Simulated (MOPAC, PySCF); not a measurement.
[Zr(formamidinato)(H)3], neutral singlet in the gas phase. 

Cartesian coordinates (Å):
```xyz
10

Zr    -0.0240    -0.0014    -0.1853
C     -1.1056     2.3115    -1.0077
N     -0.8289     2.0494     0.2568
N     -0.7814     1.2953    -1.8224
H     -1.5580     3.2664    -1.3682
H     -1.0232     2.7366     0.9865
H     -0.9584     1.4001    -2.8238
H      1.7778    -0.3107    -0.6039
H     -1.1202    -1.5228    -0.2196
H      0.1387     0.2137     1.6650
```
Charge 0, spin multiplicity 1.

All levels are single points at this geometry (BP86-D3(BJ)/def2-SVP); Pople sets use spherical d functions. Orbital energies aren't observables, and empty levels follow the basis.

B3LYP/LANL2DZ in PySCF gives HOMO (eV) = -7.04.

### Question
Estimate the HOMO (eV) from each of these levels: TPSSh-D3(BJ)/def2-TZVP in PySCF; BP86/6-31G* (LANL2DZ on Zr) in PySCF; M06-2X/6-31G* (LANL2DZ on Zr) in PySCF; HF/6-31G* (LANL2DZ on Zr) in PySCF; PM7 in MOPAC.

### Answer

```csv
level,HOMO (eV)
TPSSh-D3(BJ)/def2-TZVP in PySCF,-6.63
BP86/6-31G* (LANL2DZ on Zr) in PySCF,-6.15
M06-2X/6-31G* (LANL2DZ on Zr) in PySCF,-8.48
HF/6-31G* (LANL2DZ on Zr) in PySCF,-10.35
PM7 in MOPAC,-7.32
```
